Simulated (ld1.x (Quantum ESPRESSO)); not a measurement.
**plutonium (Pu), TM semilocal: configuration errors across variants**

- Element: Pu (Z = 94)
- Generator: ld1.x (Quantum ESPRESSO) 7.5
- Type: norm-conserving Troullier–Martins (semilocal form)
- Functional: PBEsol
- Relativity: scalar-relativistic
- Frozen core: [Xe] 4f14 5d10
- Valence charge: 16
- Reference configuration: 5f5 6s2 6p6 6d0 7s0 7p0 (charge +3)
- Partial waves: 6s (bound): rc 2.15 bohr; 6p (bound): rc 1.60 bohr; 6d (bound, empty): rc 3.85 bohr; 5f (bound): rc 1.60 bohr
- Local potential: the f channel
- Core correction: Bessel-smoothed model core inside 1.40 bohr

All-electron excitation energies from the reference (eV): (1) 5f6 6s2 6p6 6d0 7s2 7p0 -39.692; (2) 5f6 6s2 6p6 6d0 7s1 7p0 -33.337; (3) 5f6 6s2 6p6 6d0 7s0 7p0 -21.688; (4) 5f6 6s2 6p6 6d0.5 7s1.5 7p0 -38.412; (5) 5f5 6s2 6p6 6d0 7s2 7p0 -32.497; (6) 5f6 6s2 6p6 6d0 7s1.5 7p0 -37.146.

In the semilocal form every listed channel keeps its own potential, so the choice of the local channel does not act on these tests. It acts once the file is put into the separable form.

A semilocal file is local in each channel, so a ghost entry of none says nothing of the separable form that plane-wave codes build from it.

Tests that are not counted but printed errors over 1 eV. “base”: 5f6 6s2 6p6 6d0 7s0 7p2 (solver errors, printed error -7.3 eV). “core correction none”: 5f6 6s2 6p6 6d0 7s0 7p2 (an occupied level unbound or not found, printed error -7.3 eV). “wave 6d (bound): rc 3.85 bohr becomes 6d (bound): rc 3.86 bohr”: 5f6 6s2 6p6 6d0 7s0 7p2 (solver errors, printed error -7.3 eV). “wave 6s (bound): rc 2.15 bohr becomes 6s (bound): rc 1.50 bohr”: 5f6 6s2 6p6 6d0 7s0 7p2 (pseudo-atom not self-consistent, printed error -1317 eV). “wave 5f (bound): rc 1.60 bohr becomes 5f (bound): rc 2.20 bohr”: 5f6 6s2 6p6 6d0 7s0 7p2 (solver errors, printed error -7.3 eV).

2 further variants failed, have other tests or another functional or relativity, and are left out.

Errors AE − PS in meV (a dash: test not solved or not reliable):

| change | (1) | (2) | (3) | (4) | (5) | (6) | bound ghosts |
| --- | --- | --- | --- | --- | --- | --- | --- |
| base | +1513 | +995 | -56 | +1123 | +2869 | +1305 | none |
| form changed from semilocal to separable (Kleinman–Bylander), still TM; local potential the s channel | +1559 | +1041 | -17 | +1169 | +2874 | +1352 | none |
| core correction none | +1541 | +1016 | -39 | +1143 | +2916 | +1330 | none |
| wave 6d (bound): rc 3.85 bohr becomes 6d (bound): rc 3.86 bohr | +1513 | +995 | -56 | +1123 | +2869 | +1305 | none |
| wave 6s (bound): rc 2.15 bohr becomes 6s (bound): rc 1.50 bohr | +51 | +8.0 | -74 | +35 | +215 | +33 | none |
| wave 5f (bound): rc 1.60 bohr becomes 5f (bound): rc 2.20 bohr | +1509 | +1005 | -32 | +1119 | +2850 | +1308 | none |
| local potential the s channel | +1513 | +995 | -56 | +1123 | +2869 | +1305 | none |
| all radii but the core radius scaled by about 0.86 (s 1.84, p 1.38, d 3.32, f 1.38 bohr) | +427 | +270 | -53 | +314 | +899 | +364 | none |
| all radii but the core radius scaled by about 1.12 (s 2.40, p 1.78, d 4.30, f 1.78 bohr) | +3486 | +2281 | -40 | – | +5967 | +2990 | none |
| wave 6p (bound): rc 1.60 bohr becomes 6p (bound): rc 2.00 bohr | +1526 | +1009 | -45 | – | +2871 | +1319 | none |

(1) Give the same row for: wave 6p (bound): rc 1.60 bohr becomes 6p (bound): rc 1.40 bohr.

## Answers

(1) +1535, +1016, -40, +1142, +2875, +1327; bound ghosts: none. Not counted: 5f6 6s2 6p6 6d0 7s0 7p2 (solver errors, printed error -7.3 eV).

Time and hardware: 11 timed runs behind this needed 2.6 to 5.5 s of wall time each (median 2.7 s), on one thread (processor not recorded).
